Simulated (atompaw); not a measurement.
**Plane-wave convergence, PAW (atompaw) potential for Cr**

Cr, PAW, made with atompaw 4.2.0.5 (LDA (PW92), scalar-relativistic). Core [Ne], reference 3s2 3p6 3d4 4s2 4p0. Waves: 3s (bound): rc 1.20 bohr; 4s (bound): rc 1.55 bohr; 3p (bound): rc 1.55 bohr; 4p (bound, empty): rc 1.55 bohr; 3d (bound): rc 1.20 bohr; 3d channel at 1.65 Ry: rc 1.20 bohr. Local part: bessel scheme, radius 1.25 bohr. Core correction: smooth core density matched at 1.50 bohr. Augmentation charge: besselshape compensation charge, radius 1.25 bohr; PAW radius 1.55 bohr; waves and projectors: custom polynom gramschmidtortho.

The pseudo-atom Hamiltonian at the reference potential is diagonalised in spherical Bessel functions j_l(qr) that vanish at 20 bohr, with q² up to the cutoff. All-electron valence levels (Ry): 3s -5.6980, 4s -0.3728, 3p -3.6143, 4p -0.1105, 3d -0.4574.

**Question.** How do the lowest levels (Ry) of each channel move with the cutoff, and are there ghosts?

**Answer.**

| cutoff (Ry) | s #1 | s #2 | p #1 | p #2 | p #3 | d #1 | d #2 | f #1 | Σ f·Δε (mRy) |
| --- | --- | --- | --- | --- | --- | --- | --- | --- | --- |
| 8 | -4.9402 | -0.3139 | -1.9156 | -0.0436 | 0.0636 | 0.0501 | 0.1182 | 0.1099 | 13856.0 |
| 12 | -5.4593 | -0.3576 | -2.8197 | -0.0771 | 0.0536 | 0.0480 | 0.1125 | 0.1099 | 7297.2 |
| 18 | -5.6676 | -0.3718 | -3.4539 | -0.1030 | 0.0481 | 0.0399 | 0.0968 | 0.1099 | 3014.8 |
| 25 | -5.6949 | -0.3727 | -3.6011 | -0.1098 | 0.0468 | -0.0102 | 0.0712 | 0.1099 | 1874.7 |
| 35 | -5.6974 | -0.3727 | -3.6125 | -0.1103 | 0.0467 | -0.2673 | 0.0596 | 0.1099 | 772.8 |
| 50 | -5.6979 | -0.3728 | -3.6137 | -0.1104 | 0.0467 | -0.4406 | 0.0579 | 0.1099 | 71.2 |
| 60 | -5.6980 | -0.3728 | -3.6142 | -0.1104 | 0.0467 | -0.4538 | 0.0578 | 0.1099 | 15.1 |
| 80 | -5.6980 | -0.3728 | -3.6143 | -0.1104 | 0.0467 | -0.4555 | 0.0578 | 0.1099 | 7.9 |
| 100 | -5.6980 | -0.3728 | -3.6143 | -0.1104 | 0.0467 | -0.4566 | 0.0578 | 0.1099 | 3.1 |
| 120 | -5.6980 | -0.3728 | -3.6143 | -0.1104 | 0.0467 | -0.4572 | 0.0578 | 0.1099 | 0.7 |
| 160 | -5.6980 | -0.3728 | -3.6143 | -0.1104 | 0.0467 | -0.4573 | 0.0578 | 0.1099 | 0.3 |
| 400 | -5.6980 | -0.3728 | -3.6143 | -0.1104 | 0.0467 | -0.4574 | 0.0578 | 0.1099 | 0.0 |

Result: no extra level below or beside the all-electron valence levels (s, p, d, f tested); 10 mRy is reached at 70 Ry and 1 mRy at 120 Ry.

Cost: the atompaw run behind this took 3.6 s of wall time on one thread (processor not recorded).
